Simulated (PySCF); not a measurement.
Computed with PBE-D3(BJ)/def2-TZVP // PBE-D3(BJ)/def2-SVP (PySCF).

```python
import json, numpy as np
from pyscf import gto, dft
from fastk import lowrank_exchange
atoms = """
Ga     0.170828    -0.128914    -0.066357
Cl     1.803788     0.202722    -1.426751
Cl     0.422601     0.399068     2.033307
Cl    -1.271557    -1.701760    -0.509155
O     -1.216545     1.416564    -0.418057
H     -1.331356     1.808500     0.476488
H     -2.047356     0.922083    -0.597463
"""
def scf(charge, spin, dm0=None):
    mol = gto.M(atom=atoms, basis='def2-tzvp', ecp={}, charge=charge, spin=spin, verbose=4, max_memory=10080)
    mf = dft.KS(mol, xc='pbe').density_fit(auxbasis="def2-universal-jkfit")
    mf.disp = 'd3bj'
    mf.grids.level = 3
    mf.conv_tol = 1e-8
    mf.max_cycle = 60
    mf.kernel(dm0)
    if not mf.converged:
        mf = mf.newton().run(mf.mo_coeff, mf.mo_occ).undo_soscf()
    return mf
mf = scf(0, 0)
lowrank_exchange(mf)  # same exchange matrices as the stock routine, built faster for response steps
e, occ = np.ravel(mf.mo_energy), np.ravel(mf.mo_occ)
ev = 27.211386245988
occupied, empty = np.sort(e[occ > 0]) * ev, np.sort(e[occ == 0]) * ev
print("highest occupied levels (eV):", np.round(occupied[-6:], 3))
print("lowest empty levels (eV):", np.round(empty[:6], 3))
res = dict(converged=bool(mf.converged), energy=mf.e_tot, dispersion=float(mf.get_dispersion()) if mf.do_disp() else 0.0, nlc=bool(mf.do_nlc()), nao=mf.mol.nao, cycles=mf.cycles,
           occupied=occupied[-8:].tolist(), empty=empty[:8].tolist(), dipole=mf.dip_moment().tolist(), s2=float(mf.spin_square()[0]),
           mulliken=mf.mulliken_pop(verbose=3)[1].tolist(), meta_lowdin=mf.mulliken_meta(verbose=3)[1].tolist())
mf.grids = dft.gen_grid.Grids(mf.mol).set(level=1).build()  # coarser grid for the response steps
for singlet, n in ((True, 6), (False, 3)):
    td = mf.TDA(); td.singlet = singlet; td.nstates = n; td.conv_tol = 1e-4; td.kernel(); td.analyze(verbose=3)
    res["singlets" if singlet else "triplets"] = dict(e=(td.e * ev).tolist(), converged=np.ravel(td.converged).tolist(), f=td.oscillator_strength().tolist() if singlet else None)
dm = mf.make_rdm1()
res["vertical"] = []
for charge, spin in [(1, 1)]:
    ion = scf(charge, spin, np.array([dm / 2, dm / 2]) if dm.ndim == 2 else dm.sum(0))
    res["vertical"].append(dict(charge=charge, spin=spin, energy=ion.e_tot, converged=bool(ion.converged), s2=float(ion.spin_square()[0]), homo=float(np.ravel(ion.mo_energy)[np.ravel(ion.mo_occ) > 0].max() * ev)))
json.dump(res, open("result.json", "w"))
```

Output (fastk is a local helper that only speeds up exchange builds; the second block of atomic charges is the meta-Löwdin one):

```
nuclear repulsion = 676.334551459605
number of shells = 74
number of NR pGTOs = 351
number of NR cGTOs = 202
basis = def2-tzvp
ecp = {}

******** <class 'pyscf.df.df_jk.DFRKS'> ********
method = DFRKS
initial guess = minao
damping factor = 0
level_shift factor = 0
DIIS = <class 'pyscf.scf.diis.CDIIS'>
diis_start_cycle = 1
diis_space = 8
diis_damp = 0
SCF conv_tol = 1e-08
SCF conv_tol_grad = None
SCF max_cycles = 60
direct_scf = False
XC library pyscf.dft.libxc version 7.1.2
    S. Lehtola, C. Steigemann, M. J. T. Oliveira, and M. A. L. Marques,  SoftwareX 7, 1–5 (2018)
XC functionals = pbe
    J. P. Perdew, K. Burke, and M. Ernzerhof,  Phys. Rev. Lett. 77, 3865 (1996)
    J. P. Perdew, K. Burke, and M. Ernzerhof,  Phys. Rev. Lett. 78, 1396 (1997)
    J. P. Perdew, K. Burke, and M. Ernzerhof,  Phys. Rev. Lett. 77, 3865 (1996)
    J. P. Perdew, K. Burke, and M. Ernzerhof,  Phys. Rev. Lett. 78, 1396 (1997)
radial grids:
    Treutler-Ahlrichs [JCP 102, 346 (1995); DOI:10.1063/1.469408] (M4) radial grids

becke partition: Becke, JCP 88, 2547 (1988); DOI:10.1063/1.454033
grids dens level: 3
symmetrized grids: False
small_rho_cutoff = 0
Initial guess from minao.
tot grids = 111248
Calc dispersion correction with DFTD3.
Parameters: xc=pbe, version=d3bj, atm=False
init E= -3380.9535777375
  HOMO = -0.338300887996455  LUMO = -0.0952993790051053  gap/eV = 6.61241
cycle= 1 E= -3381.00334713817  delta_E= -0.0498  |g|= 1.32  |ddm|= 2.22
  HOMO = -0.228318838525448  LUMO = -0.0883258604700646  gap/eV = 3.80940
cycle= 2 E= -3380.4536923399  delta_E= 0.55  |g|= 2.36  |ddm|=    2
  HOMO = -0.263470380999305  LUMO = -0.0737504110732253  gap/eV = 5.16254
cycle= 3 E= -3381.21288722598  delta_E= -0.759  |g|= 0.212  |ddm|= 1.43
  HOMO = -0.277952080846391  LUMO = -0.0858676989919911  gap/eV = 5.22688
cycle= 4 E= -3381.22184603731  delta_E= -0.00896  |g|=  0.1  |ddm|= 0.218
  HOMO = -0.277741191121834  LUMO = -0.0842420164802036  gap/eV = 5.26538
cycle= 5 E= -3381.22365372446  delta_E= -0.00181  |g|= 0.0228  |ddm|= 0.0571
  HOMO = -0.276441648567283  LUMO = -0.0823800650948542  gap/eV = 5.28068
cycle= 6 E= -3381.22374439092  delta_E= -9.07e-05  |g|= 0.00951  |ddm|= 0.0224
  HOMO = -0.276216191869284  LUMO = -0.0826197499744873  gap/eV = 5.26803
cycle= 7 E= -3381.22376308214  delta_E= -1.87e-05  |g|= 0.00238  |ddm|= 0.00769
  HOMO = -0.276426713564515  LUMO = -0.0826767862150798  gap/eV = 5.27220
cycle= 8 E= -3381.22376428844  delta_E= -1.21e-06  |g|= 0.00047  |ddm|= 0.00232
  HOMO = -0.27640481306369  LUMO = -0.0826807110061148  gap/eV = 5.27150
cycle= 9 E= -3381.22376432768  delta_E= -3.92e-08  |g|= 0.000191  |ddm|= 0.000498
  HOMO = -0.276402846924458  LUMO = -0.0826777439297557  gap/eV = 5.27153
cycle= 10 E= -3381.22376433692  delta_E= -9.25e-09  |g|= 3.04e-05  |ddm|= 0.000203
  HOMO = -0.276406388886828  LUMO = -0.0826792447805867  gap/eV = 5.27158
Extra cycle  E= -3381.2237643367  delta_E= 2.23e-10  |g|= 4.31e-05  |ddm|= 6.93e-05
converged SCF energy = -3381.2237643367
highest occupied levels (eV): [-8.131 -7.929 -7.904 -7.792 -7.734 -7.521]
lowest empty levels (eV): [-2.25  -1.346  0.014  0.527  0.902  1.133]
Calc dispersion correction with DFTD3.
Parameters: xc=pbe, version=d3bj, atm=False
Dipole moment(X, Y, Z, Debye): -3.18240,  2.31977,  0.20116
 ** Mulliken atomic charges  **
charge of    0Ga =      0.53166
charge of    1Cl =     -0.23585
charge of    2Cl =     -0.27518
charge of    3Cl =     -0.27503
charge of    4O =     -0.45222
charge of    5H =      0.35330
charge of    6H =      0.35331
 ** Mulliken atomic charges  **
charge of    0Ga =      0.64135
charge of    1Cl =     -0.25967
charge of    2Cl =     -0.30198
charge of    3Cl =     -0.30185
charge of    4O =     -0.52683
charge of    5H =      0.37449
charge of    6H =      0.37449
tot grids = 36488

******** <class 'pyscf.tdscf.rks.TDA'> for <class 'pyscf.df.df_jk.DFRKS'> ********
nstates = 6 singlet
deg_eia_thresh = 1.000e-03
wfnsym = None
conv_tol = 0.0001
eigh lindep = 1e-12
eigh level_shift = 0
eigh max_cycle = 100

Excitation energies (eV)
[5.40790911 5.6127261  5.72033771 5.82357502 5.8603364  6.10208968]

** Singlet excitation energies and oscillator strengths **
Excited State   1:      5.40791 eV    229.26 nm  f=0.0006
Excited State   2:      5.61273 eV    220.90 nm  f=0.0029
Excited State   3:      5.72034 eV    216.74 nm  f=0.0235
Excited State   4:      5.82358 eV    212.90 nm  f=0.0177
Excited State   5:      5.86034 eV    211.56 nm  f=0.0401
Excited State   6:      6.10209 eV    203.18 nm  f=0.0614

******** <class 'pyscf.tdscf.rks.TDA'> for <class 'pyscf.df.df_jk.DFRKS'> ********
nstates = 3 triplet
deg_eia_thresh = 1.000e-03
wfnsym = None
conv_tol = 0.0001
eigh lindep = 1e-12
eigh level_shift = 0
eigh max_cycle = 100

Excitation energies (eV)
[5.12618383 5.32839173 5.38001276]

** Triplet excitation energies and oscillator strengths **
Excited State   1:      5.12618 eV    241.86 nm  f=0.0000
Excited State   2:      5.32839 eV    232.69 nm  f=0.0000
Excited State   3:      5.38001 eV    230.45 nm  f=0.0000

nuclear repulsion = 676.334551459605
number of shells = 74
number of NR pGTOs = 351
number of NR cGTOs = 202
basis = def2-tzvp
ecp = {}

******** <class 'pyscf.df.df_jk.DFUKS'> ********
method = DFUKS
initial guess = minao
damping factor = 0
level_shift factor = 0
DIIS = <class 'pyscf.scf.diis.CDIIS'>
diis_start_cycle = 1
diis_space = 8
diis_damp = 0
SCF conv_tol = 1e-08
SCF conv_tol_grad = None
SCF max_cycles = 60
direct_scf = False
number electrons alpha = 46  beta = 45
XC library pyscf.dft.libxc version 7.1.2
    S. Lehtola, C. Steigemann, M. J. T. Oliveira, and M. A. L. Marques,  SoftwareX 7, 1–5 (2018)
XC functionals = pbe
    J. P. Perdew, K. Burke, and M. Ernzerhof,  Phys. Rev. Lett. 77, 3865 (1996)
    J. P. Perdew, K. Burke, and M. Ernzerhof,  Phys. Rev. Lett. 78, 1396 (1997)
    J. P. Perdew, K. Burke, and M. Ernzerhof,  Phys. Rev. Lett. 77, 3865 (1996)
    J. P. Perdew, K. Burke, and M. Ernzerhof,  Phys. Rev. Lett. 78, 1396 (1997)
radial grids:
    Treutler-Ahlrichs [JCP 102, 346 (1995); DOI:10.1063/1.469408] (M4) radial grids

becke partition: Becke, JCP 88, 2547 (1988); DOI:10.1063/1.454033
grids dens level: 3
symmetrized grids: False
small_rho_cutoff = 0
tot grids = 111248
Calc dispersion correction with DFTD3.
Parameters: xc=pbe, version=d3bj, atm=False
init E= -3381.2237643367
  alpha nocc = 46  HOMO = -0.276402771345594  LUMO = -0.0826785838356394
  beta  nocc = 45  HOMO = -0.284211629136309  LUMO = -0.276402771345588

WARN: HOMO -0.276402771345594 >= LUMO -0.276402771345588

cycle= 1 E= -3380.81696324929  delta_E= 0.407  |g|= 0.196  |ddm|= 0.565
  alpha nocc = 46  HOMO = -0.510349663086218  LUMO = -0.31533396412128

WARN: beta  nocc = 45  HOMO -0.507580656144482 >= LUMO -0.507513692024369

WARN: HOMO -0.507580656144482 >= LUMO -0.507513692024369

cycle= 2 E= -3380.71324516578  delta_E= 0.104  |g|= 0.431  |ddm|= 0.916
  alpha nocc = 46  HOMO = -0.502708834781298  LUMO = -0.295126697094339
  beta  nocc = 45  HOMO = -0.497246551009611  LUMO = -0.49225643592059
  HOMO = -0.49724655101  LUMO = -0.492256435921  gap/eV = 0.13579
cycle= 3 E= -3380.78720135495  delta_E= -0.074  |g|= 0.274  |ddm|= 0.838
  alpha nocc = 46  HOMO = -0.489657648665892  LUMO = -0.285124141681095
  beta  nocc = 45  HOMO = -0.486398353632776  LUMO = -0.478147441093913
  HOMO = -0.486398353633  LUMO = -0.478147441094  gap/eV = 0.22452
cycle= 4 E= -3380.79249449248  delta_E= -0.00529  |g|= 0.237  |ddm|= 0.672
  alpha nocc = 46  HOMO = -0.496225850277895  LUMO = -0.283388996479964
  beta  nocc = 45  HOMO = -0.490232738099185  LUMO = -0.483386846535509
  HOMO = -0.490232738099  LUMO = -0.483386846536  gap/eV = 0.18629
cycle= 5 E= -3380.82084502422  delta_E= -0.0284  |g|= 0.157  |ddm|= 0.413
  alpha nocc = 46  HOMO = -0.495452086540434  LUMO = -0.282940120519712
  beta  nocc = 45  HOMO = -0.488809587436532  LUMO = -0.482337483384398
  HOMO = -0.488809587437  LUMO = -0.482337483384  gap/eV = 0.17611
cycle= 6 E= -3380.8202229143  delta_E= 0.000622  |g|= 0.158  |ddm|= 0.48
  alpha nocc = 46  HOMO = -0.496014340100846  LUMO = -0.280837742117505
  beta  nocc = 45  HOMO = -0.4902336013904  LUMO = -0.482410426272102
  HOMO = -0.49023360139  LUMO = -0.482410426272  gap/eV = 0.21288
cycle= 7 E= -3380.84384937034  delta_E= -0.0236  |g|= 0.0284  |ddm|= 0.314
  alpha nocc = 46  HOMO = -0.495119765930593  LUMO = -0.280080822757242
  beta  nocc = 45  HOMO = -0.489824534396196  LUMO = -0.481980712394967
  HOMO = -0.489824534396  LUMO = -0.481980712395  gap/eV = 0.21344
cycle= 8 E= -3380.84345387794  delta_E= 0.000395  |g|= 0.0337  |ddm|= 0.0682
  alpha nocc = 46  HOMO = -0.495230399690681  LUMO = -0.280374943131271
  beta  nocc = 45  HOMO = -0.49001936230938  LUMO = -0.482148505904667
  HOMO = -0.490019362309  LUMO = -0.482148505905  gap/eV = 0.21418
cycle= 9 E= -3380.84427443427  delta_E= -0.000821  |g|= 0.0174  |ddm|= 0.028
  alpha nocc = 46  HOMO = -0.495025093945385  LUMO = -0.280238443011079
  beta  nocc = 45  HOMO = -0.489908736015046  LUMO = -0.482069963231831
  HOMO = -0.489908736015  LUMO = -0.482069963232  gap/eV = 0.21330
cycle= 10 E= -3380.844497985  delta_E= -0.000224  |g|= 0.0083  |ddm|= 0.0153
  alpha nocc = 46  HOMO = -0.495030898744654  LUMO = -0.280403867463548
  beta  nocc = 45  HOMO = -0.489968649458178  LUMO = -0.48214420478849
  HOMO = -0.489968649458  LUMO = -0.482144204788  gap/eV = 0.21291
cycle= 11 E= -3380.84455762833  delta_E= -5.96e-05  |g|= 0.00249  |ddm|= 0.0102
  alpha nocc = 46  HOMO = -0.495020101822039  LUMO = -0.280346341892283
  beta  nocc = 45  HOMO = -0.489953374640431  LUMO = -0.482139967363635
  HOMO = -0.48995337464  LUMO = -0.482139967364  gap/eV = 0.21261
cycle= 12 E= -3380.8445631237  delta_E= -5.5e-06  |g|= 0.000636  |ddm|= 0.00329
  alpha nocc = 46  HOMO = -0.495009066455278  LUMO = -0.280363986048762
  beta  nocc = 45  HOMO = -0.489944878696469  LUMO = -0.482125728407046
  HOMO = -0.489944878696  LUMO = -0.482125728407  gap/eV = 0.21277
cycle= 13 E= -3380.84456336723  delta_E= -2.44e-07  |g|= 0.000229  |ddm|= 0.00118
  alpha nocc = 46  HOMO = -0.495023504129632  LUMO = -0.280371275695629
  beta  nocc = 45  HOMO = -0.489960693306083  LUMO = -0.482138569108977
  HOMO = -0.489960693306  LUMO = -0.482138569109  gap/eV = 0.21285
cycle= 14 E= -3380.84456339072  delta_E= -2.35e-08  |g|= 0.000154  |ddm|= 0.000255
  alpha nocc = 46  HOMO = -0.495019474040722  LUMO = -0.280368711591017
  beta  nocc = 45  HOMO = -0.489956493860844  LUMO = -0.482133508443315
  HOMO = -0.489956493861  LUMO = -0.482133508443  gap/eV = 0.21287
cycle= 15 E= -3380.84456340299  delta_E= -1.23e-08  |g|= 6.78e-05  |ddm|= 0.000152
  alpha nocc = 46  HOMO = -0.495019070648432  LUMO = -0.280367740503593
  beta  nocc = 45  HOMO = -0.489956688812168  LUMO = -0.48213287347913
  HOMO = -0.489956688812  LUMO = -0.482132873479  gap/eV = 0.21290
cycle= 16 E= -3380.84456340732  delta_E= -4.32e-09  |g|= 1.87e-05  |ddm|= 0.000137
  alpha nocc = 46  HOMO = -0.495018872565448  LUMO = -0.280368679603633
  beta  nocc = 45  HOMO = -0.489956794482785  LUMO = -0.48213358965159
  HOMO = -0.489956794483  LUMO = -0.482133589652  gap/eV = 0.21288
Extra cycle  E= -3380.84456332952  delta_E= 7.78e-08  |g|= 0.000285  |ddm|= 0.00049
converged SCF energy = -3380.84456332952  <S^2> = 0.7517467  2S+1 = 2.0017459
```

Cost: about 3 core-minutes (a rough figure).
